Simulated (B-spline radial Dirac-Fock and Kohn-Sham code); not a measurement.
## Photoelectron lines of Bh⁴⁺ at 730 eV

System: Bh⁴⁺, configuration [Rn] 5f14 6d3 (predicted ground configuration).

Method: Dirac-Hartree-Slater photoionisation with all multipoles and Dirac-Fock thresholds. Computed with a radial B-spline solver. The asymmetry parameter β is from the dipole term alone. Kinetic energies are from the vacuum level. Open shells are spread statistically over j, without multiplet splitting.

| subshell | electrons | binding (eV) | kinetic (eV) | σ (kb) | β |
| --- | --- | --- | --- | --- | --- |
| O1 (5s) | 2 | 682.2 | 47.79 | 30.8 | -0.31 |
| O2 (5p1/2) | 2 | 581.8 | 148.2 | 29.4 | 0.68 |
| O3 (5p3/2) | 4 | 430.0 | 300.0 | 120 | -0.09 |
| O4 (5d3/2) | 4 | 282.4 | 447.6 | 90.9 | -0.42 |
| O5 (5d5/2) | 6 | 260.0 | 470.0 | 163 | 0.28 |
| O6 (5f5/2) | 6 | 87.98 | 642.0 | 223 | 0.49 |
| O7 (5f7/2) | 8 | 83.98 | 646.0 | 297 | 0.57 |
| P1 (6s) | 2 | 151.7 | 578.3 | 8.76 | 0.35 |
| P2 (6p1/2) | 2 | 116.1 | 613.9 | 5.54 | 0.00 |
| P3 (6p3/2) | 4 | 86.34 | 643.7 | 24.5 | 0.40 |
| P4 (6d3/2) | 1.2 | 48.01 | 682.0 | 3.88 | -0.01 |
| P5 (6d5/2) | 1.8 | 46.06 | 683.9 | 6.42 | 0.65 |

Branching ratios of the spin-orbit partners (statistical value in brackets): 5p 4.07 (2.00), 5d 1.79 (1.50), 5f 1.33 (1.33), 6p 4.43 (2.00), 6d 1.66 (1.50).

Run: 10 s of CPU time on 1 thread of Neoverse-V2 (shared host), peak memory 0.50 GiB.
